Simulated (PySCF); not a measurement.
Al(F)(OH)2(HOMe) (CH6AlFO3), SMILES CO.[OH][Al]([OH])[F] (of its parts, which are bonded in the computed structure), neutral, multiplicity 1.

Coordinates come from a PBE0-D3(BJ)/def2-SVP optimisation. One conformer was computed; it need not be the lowest.

All values below come from B3LYP/def2-TZVP (PySCF).

Gas-phase values at a fixed geometry.

Computed frontier levels, gap, dipole moment and polarisability:
```
Quantity                                                                                                         Value
---------------------------------------------------------------------------------------------  -----------------------
highest occupied level                                                                                        -8.03 eV
lowest empty level                                                                                            -0.19 eV
orbital gap                                                                                                    7.84 eV
dipole moment                                                                                                   3.13 D
quadrupole, principal values (traceless, Buckingham form, about the centre of nuclear charge)  -15.34, 3.44, 11.90 D·Å
mean static polarisability                                                                        45.8 bohr³ (6.78 Å³)
polarisability, principal values                                                                41.1, 45.8, 50.5 bohr³
```
